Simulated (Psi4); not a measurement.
Psi4 input (wB97X-D/6-31G*):

```
memory 1500 MB

molecule {
1 2
Li   -0.00000000   -0.00000000   -1.71438700
Cl    0.00000000    0.00000000    0.30253900
symmetry c1
no_reorient
no_com
}

set {
  basis 6-31G*
  reference uks
  scf_type pk
  dft_radial_points 99
  dft_spherical_points 590
  e_convergence 1e-8
  d_convergence 1e-7
  maxiter 150
}

e = energy('wb97x-d')
print_out(f'\nFINAL {e:.10f} DIPOLE {variable("CURRENT DIPOLE")[0]:.6f} {variable("CURRENT DIPOLE")[1]:.6f} {variable("CURRENT DIPOLE")[2]:.6f}\n')
```

Output:

```
   => Loading Basis Set <=

    Name: 6-31G*
    Role: ORBITAL
    Keyword: BASIS
    atoms 1 entry LI         line    60 file 6-31gs.gbs
    atoms 2 entry CL         line   340 file 6-31gs.gbs

   => WB97X-D: Empirical Dispersion <=

    Chai and Head-Gordon Dispersion Correction
    Chai, J.-D.; Head-Gordon, M. (2010), J. Chem. Phys., 132: 6615-6620

        s6 =       1.000000

         ---------------------------------------------------------
                                   SCF
               by Justin Turney, Rob Parrish, Andy Simmonett
                          and Daniel G. A. Smith
                              UKS Reference
         ---------------------------------------------------------

  ==> Geometry <==

    Molecular point group: c1
    Full point group: C_inf_v

    Geometry (in Angstrom), charge = 1, multiplicity = 2:

       Center              X                  Y                   Z               Mass
    ------------   -----------------  -----------------  -----------------  -----------------
         LI           0.000000000000     0.000000000000    -1.714387000000     7.016003436600
         CL           0.000000000000     0.000000000000     0.302539000000    34.968852682000

  Running in c1 symmetry.

  Rotational constants: A = ************  B =      0.70766  C =      0.70766 [cm^-1]
  Rotational constants: A = ************  B =  21215.16759  C =  21215.16759 [MHz]
  Nuclear repulsion =   13.380777353343651

  Charge       = 1
  Multiplicity = 2
  Electrons    = 19
  Nalpha       = 10
  Nbeta        = 9

  ==> Algorithm <==

  SCF Algorithm Type is PK.
  DIIS enabled.
  MOM disabled.
  Fractional occupation disabled.
  Guess Type is SAD.
  Energy threshold   = 1.00e-08
  Density threshold  = 1.00e-07
  Integral threshold = 1.00e-12

  ==> Primary Basis <==

  Basis Set: 6-31G*
    Blend: 6-31G*
    Number of shells: 14
    Number of basis functions: 34
    Number of Cartesian functions: 34
    Spherical Harmonics?: false
    Max angular momentum: 2

  ==> DFT Potential <==

   => LibXC <=

    Version 7.1.2
    S. Lehtola, C. Steigemann, M. J. T. Oliveira, and M. A. L. Marques,  SoftwareX 7, 1–5 (2018) (10.1016/j.softx.2017.11.002)

   => Composite Functional: WB97X-D <=

    wB97X-D Hyb-GGA Exchange-Correlation Functional

    J.-D. Chai and M. Head-Gordon,  Phys. Chem. Chem. Phys. 10, 6615–6620 (2008) (10.1039/B810189B)

    Deriv               =              1
    GGA                 =           TRUE
    Meta                =          FALSE

    Exchange Hybrid     =           TRUE
    MP2 Hybrid          =          FALSE

   => Exchange-Correlation Functionals <=

    1.0000   wB97X-D range-separated functional

   => Exact (HF) Exchange <=

    0.7780            HF,LR [omega = 0.2000]
    0.2220               HF

   => LibXC Density Thresholds  <==

    XC_HYB_GGA_XC_WB97X_D:  1.00E-14

   => Molecular Quadrature <=

    Radial Scheme          =       TREUTLER
    Pruning Scheme         =           NONE
    Nuclear Scheme         =       TREUTLER

    Blocking Scheme        =         OCTREE
    BS radius alpha        =              1
    Pruning alpha          =              1
    Radial Points          =             99
    Spherical Points       =            590
    Total Points           =         111050
    Total Blocks           =            970
    Max Points             =            255
    Max Functions          =             34
    Weights Tolerance      =       1.00E-15

  ==> Integral Setup <==

  Using in-core PK algorithm.
   Calculation information:
      Number of atoms:                   2
      Number of AO shells:              14
      Number of primitives:             42
      Number of atomic orbitals:        34
      Number of basis functions:        34

      Integral cutoff                 1.00e-12
      Number of threads:                 1

  Performing in-core PK
  Using 531930 doubles for integral storage.
  We computed 5565 shell quartets total.
  Whereas there are 5565 unique shell quartets.

  Computing range-separated integrals for PK
  We computed 5565 wK shell quartets total.
  Whereas there are 5565 wK unique shell quartets.

  ==> DiskJK: Disk-Based J/K Matrices <==

    J tasked:                  Yes
    K tasked:                  Yes
    wK tasked:                 Yes
    Omega:               2.000E-01
    Schwarz Cutoff:          1E-12


  Cached 100.0% of DFT collocation blocks in 0.094 [GiB].

  Minimum eigenvalue in the overlap matrix is 5.8983238834E-03.
  Reciprocal condition number of the overlap matrix is 1.1842597406E-03.
    Using symmetric orthogonalization.

  ==> Pre-Iterations <==

  SCF Guess: Superposition of Atomic Densities via on-the-fly atomic UHF (no occupation information).

   -------------------------
    Irrep   Nso     Nmo
   -------------------------
     A         34      34
   -------------------------
    Total      34      34
   -------------------------

  ==> Iterations <==

                        Total Energy        Delta E     RMS |[F,P]|

   @UKS iter SAD:  -467.36745282436863   -4.67367e+02   0.00000e+00
   @UKS iter   1:  -467.40381704213507   -3.63642e-02   2.25070e-03 ADIIS/DIIS
   @UKS iter   2:  -467.40733369154805   -3.51665e-03   4.54434e-04 ADIIS/DIIS
   @UKS iter   3:  -467.40753181128588   -1.98120e-04   1.37370e-04 ADIIS/DIIS
   @UKS iter   4:  -467.40754912589728   -1.73146e-05   2.30066e-05 DIIS
   @UKS iter   5:  -467.40754975518013   -6.29283e-07   3.36560e-06 DIIS
   @UKS iter   6:  -467.40754977408903   -1.89089e-08   4.97351e-07 DIIS
   @UKS iter   7:  -467.40754977451735   -4.28315e-10   9.73880e-08 DIIS
  Energy and wave function converged.

  ==> Post-Iterations <==

   Electrons on quadrature grid:
      Nalpha   =   10.0000000269 ; deviation = 2.692e-08
      Nbeta    =    9.0000000308 ; deviation = 3.077e-08
      Ntotal   =   19.0000000577 ; deviation = 5.769e-08

   @Spin Contamination Metric:   1.991151038E-03
   @S^2 Expected:                7.500000000E-01
   @S^2 Observed:                7.519911510E-01
   @S   Expected:                5.000000000E-01
   @S   Observed:                5.000000000E-01

    Orbital Energies [Eh]
    ---------------------

    Alpha Occupied:

       1A   -102.007856     2A     -9.880448     3A     -7.639428
       4A     -7.617367     5A     -7.615780     6A     -2.398614
       7A     -1.199741     8A     -0.736921     9A     -0.707450
      10A     -0.682693

    Alpha Virtual:

      11A     -0.165953    12A     -0.109644    13A     -0.103930
      14A     -0.076064    15A      0.004763    16A      0.008913
      17A      0.027676    18A      0.105660    19A      0.272443
      20A      0.285737    21A      0.310020    22A      0.310345
      23A      0.320862    24A      0.325579    25A      0.349206
      26A      0.472669    27A      0.566547    28A      0.651038
      29A      0.654032    30A      0.797573    31A      0.832974
      32A      0.981906    33A      1.097907    34A      4.047100

    Beta Occupied:

       1A   -102.001113     2A     -9.873784     3A     -7.617339
       4A     -7.612799     5A     -7.611209     6A     -2.398742
       7A     -1.142357     8A     -0.690534     9A     -0.665681

    Beta Virtual:

      10A     -0.411267    11A     -0.164555    12A     -0.103876
      13A     -0.101836    14A     -0.074180    15A      0.008761
      16A      0.008791    17A      0.027926    18A      0.109310
      19A      0.287688    20A      0.289827    21A      0.311645
      22A      0.312093    23A      0.330949    24A      0.353591
      25A      0.354604    26A      0.490227    27A      0.572288
      28A      0.710659    29A      0.719033    30A      0.841221
      31A      0.842489    32A      0.983051    33A      1.111162
      34A      4.080681

    Final Occupation by Irrep:
              A
    DOCC [     9 ]
    SOCC [     1 ]
    NA   [    10 ]
    NB   [     9 ]

  @UKS Final Energy:  -467.40754977451735

   => Energetics <=

    Nuclear Repulsion Energy =             13.3807773533436514
    One-Electron Energy =                -666.4510502687206781
    Two-Electron Energy =                 207.4738932431155831
    DFT Exchange-Correlation Energy =     -21.8109299404352406
    Empirical Dispersion Energy =          -0.0002401618206543
    VV10 Nonlocal Energy =                  0.0000000000000000
    Total Energy =                       -467.4075497745173493

  UHF NO Occupations:
  HONO-2 :    8  A 1.9999191
  HONO-1 :    9  A 1.9991546
  HONO-0 :   10  A 1.0000000
  LUNO+0 :   11  A 0.0008454
  LUNO+1 :   12  A 0.0000809
  LUNO+2 :   13  A 0.0000697
  LUNO+3 :   14  A 0.0000000

Computation Completed

Properties will be evaluated at   0.000000,   0.000000,   0.000000 [a0]

Properties computed using the SCF density matrix

 Multipole Moments:

 ------------------------------------------------------------------------------------
     Multipole            Electronic (a.u.)      Nuclear  (a.u.)        Total (a.u.)
 ------------------------------------------------------------------------------------

 L = 1.  Multiply by 2.5417464519 to convert [e a0] to [Debye]
 Dipole X            :         -0.0000000            0.0000000           -0.0000000
 Dipole Y            :          0.0000000            0.0000000            0.0000000
 Dipole Z            :         -2.7113267            0.0000038           -2.7113229
 Magnitude           :                                                    2.7113229

 ------------------------------------------------------------------------------------

FINAL -467.4075497745 DIPOLE -0.000000 0.000000 -2.711323

*** Psi4 exiting successfully. Buy a developer a beer!
```

The dipole moment of an ion depends on the origin.

The geometry given is a B3LYP-D3(BJ)/def2-TZVP minimum of the species of charge 0 and multiplicity 1, not of this state.
